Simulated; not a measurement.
The gradient vanishes at this geometry of [Mo(O)F4]+.

```xyz
6

Mo    -0.1095    -0.0051    -0.0423
O      1.5794     0.0731     0.6106
F     -0.6205     1.1370    -1.3240
F     -0.3352     1.1739     1.3306
F      0.7407    -1.1552    -1.1739
F     -1.2548    -1.2237     0.5990
```
Charge +1, spin multiplicity 2.

A frequency calculation with PBE/def2-TZVP with def2 ECPs, unrestricted follows. What does it show?

Minimum. Harmonic wavenumbers (cm⁻¹): 107, 168, 169, 231, 240, 241, 260, 595, 720, 751, 783, 801. No other multiplicity that converged ends lower. At this point <S²> = 0.76. Spin–orbit coupling is left out, which matters for heavy atoms.
